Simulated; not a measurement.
Reaction (formal exchange of groups at a B–O bond): `O[SiH2]BO[SiH3]` + BH₃ → `BB[SiH2]O` + `O[SiH3]`

Gas-phase electronic energies from the program, PBE0-D4/def2-TZVP geometries. CBS: MP2 limit from def2 TZ/QZ plus the TZ coupled-cluster correction, frozen cores. This one scheme is used for every species. Functionals use def2-TZVPP. One conformer a species, not always the lowest. Close contacts that the SMILES don't draw, and that count in the energies: H···B 1.34 Å in `BB[SiH2]O`.

`O[SiH2]BO[SiH3]`:

Cartesian coordinates in Å:
```
O -2.908 1.387 -0.492
Si -1.490 0.805 -1.124
B -0.257 0.009 0.284
O 1.020 -0.265 -0.056
Si 2.292 -0.918 0.790
H -3.389 0.812 0.104
H -1.756 -0.238 -2.164
H -0.865 1.967 -1.810
H -0.622 -0.249 1.411
H 2.727 -2.143 0.078
H 1.861 -1.244 2.173
H 3.387 0.079 0.806
```

BH₃:

Cartesian coordinates in Å:
```
B 0.000 0.000 0.000
H 1.003 0.591 0.260
H -0.803 -0.218 0.855
H -0.200 -0.373 -1.116
```

`BB[SiH2]O`:

```xyz
10

B     0.362   -1.354    0.100
B     1.176   -0.319   -0.538
Si   -0.705    0.620   -0.011
O    -0.328    1.526    1.311
H    -0.344   -2.195    0.524
H     0.587   -1.317   -1.220
H     1.859    0.444   -1.120
H    -2.009   -0.074    0.158
H    -0.852    1.549   -1.157
H     0.253    1.120    1.955
```

`O[SiH3]`:

Cartesian coordinates in Å:
```
O -0.053 -1.274 -0.133
Si -0.007 0.339 0.204
H 0.049 -1.543 -1.046
H 1.293 0.946 -0.193
H -0.190 0.453 1.669
H -1.091 1.079 -0.500
```

```tsv
level	ΔE (kcal/mol)
ωB97X-V	25.9
MP2/def2-TZVPP	22.5
SCS-MP2/def2-TZVPP	28.1
CCSD/def2-TZVPP	28.2
CCSD(T)/def2-TZVPP	25.0
SCS-MP2/def2-QZVPP	27.0
MP2/CBS(def2)	20.4
CCSD/CBS(def2)	26.1
```

What does CCSD(T)/CBS give? (Best estimate.)

The program gave: +22.9 kcal/mol. The listed levels differ from it by 3.0, -0.4, 5.2, 5.3, 2.1, 4.1, -2.5, 3.2 kcal/mol.

Largest T1 diagnostic among the species: 0.013.

In def2-TZVPP, CCSD(T) changes the Hartree–Fock value by −22.2 kcal/mol (the triples alone add −3.2 kcal/mol) and MP2 changes it by −24.7 kcal/mol. From PBE to PBE0 (25 % exact exchange), in def2-TZVPP and without D4, ΔE moves by +3.7 kcal/mol.

CCSD(T)/CBS has its own doubt, a few kJ/mol and more with outer-core shells, so smaller differences from it don't rank the levels.

Wall-clock times of runs on species here (4 to 12 atoms): PBE0-D4/def2-TZVPP single point (4 runs), 0.45 to 3.7 s each on 2 to 4 threads; CCSD(T)/def2-QZVPP single point, 4.6 s on 2 threads; wB97X-V/def2-TZVPP single point (4 runs), 1.3 to 10 s each on 2 to 4 threads; PBE0-D4/def2-TZVP relaxation (4 runs), 2 to 65 s each on 2 to 4 threads; PBE0-D4/def2-TZVP vibrational analysis (3 runs), 3.5 s to 1.9 min each on 2 threads; CCSD(T)/def2-TZVPP single point (4 runs), 0.85 s to 3.8 min each on 2 to 4 threads. They ran on Arm Neoverse V1 or Arm Neoverse V2 (where recorded). Some hosts were shared with other jobs. The program was a development build.
